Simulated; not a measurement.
U XV, 78 electrons, occupied as [Kr] 4d10 4f14 5s2 5p5 5d10 6s1 (not the ground configuration).

Calculated with a radial shooting solver on a logarithmic mesh with Libxc functionals: scalar-relativistic Kohn-Sham, LDA (Slater exchange, Perdew-Wang correlation), spin-polarised, spherical densities, finite nucleus; open shells are filled with parallel spins first (spin-orbit coupling, left out, can overturn this in heavy ions); Fermi nuclear charge, rms radius 5.8571 fm.

Energy parts (hartree):
| part | energy |
|---|---|
| total | -27889.1922 |
| kinetic | 32750.2986 |
| electron-nucleus | -69877.4417 |
| Hartree | 9686.7543 |
| exchange-correlation | -448.8034 |

Orbitals (lengths in bohr, moments of r in powers of bohr; r(90%) holds 90 % of the orbital's charge):
| orbital | occ. | eigenvalue (hartree) | r(90%) |
|---|---|---|---|
| 1s up | 1 | -4265.851 | 0.0253 |
| 1s down | 1 | -4265.836 | 0.0253 |
| 2s up | 1 | -805.0148 | 0.0896 |
| 2s down | 1 | -805.0060 | 0.0896 |
| 2p up | 3 | -671.1409 | 0.0874 |
| 2p down | 3 | -671.1301 | 0.0874 |
| 3s up | 1 | -209.8880 | 0.217 |
| 3s down | 1 | -209.8785 | 0.217 |
| 3p up | 3 | -172.6989 | 0.228 |
| 3p down | 3 | -172.6889 | 0.228 |
| 3d up | 5 | -140.2527 | 0.214 |
| 3d down | 5 | -140.2430 | 0.214 |
| 4s up | 1 | -59.96720 | 0.458 |
| 4s down | 1 | -59.95251 | 0.458 |
| 4p up | 3 | -47.79317 | 0.498 |
| 4p down | 3 | -47.77729 | 0.498 |
| 4d up | 5 | -35.49897 | 0.529 |
| 4d down | 5 | -35.48153 | 0.528 |
| 4f up | 7 | -22.47063 | 0.546 |
| 4f down | 7 | -22.45240 | 0.546 |
| 5s up | 1 | -19.88398 | 0.927 |
| 5s down | 1 | -19.83287 | 0.927 |
| 5p up | 3 | -16.00599 | 1.04 |
| 5p down | 2 | -15.95211 | 1.04 |
| 5d up | 5 | -11.85007 | 1.20 |
| 5d down | 5 | -11.79307 | 1.20 |
| 6s up | 1 | -9.02245 | 1.74 |
| 6s down | 0 | -8.95053 | 1.74 |

The highest occupied level is 6s up at -245.51 eV. The spin density at the nucleus is 2144 e/bohr^3 (1s -2, 2s 4, 3s 2, 4s -1, 5s -9, 6s 2150). Spin moment in Bohr magnetons: 2. Summed over all electrons, <r^2> = 18.60 bohr^2, which gives a Langevin (diamagnetic) susceptibility term of -14.7 x 10^-6 cm^3/mol.

Timing: the run behind this needed 0.55 s of wall time on one thread (processor not recorded).
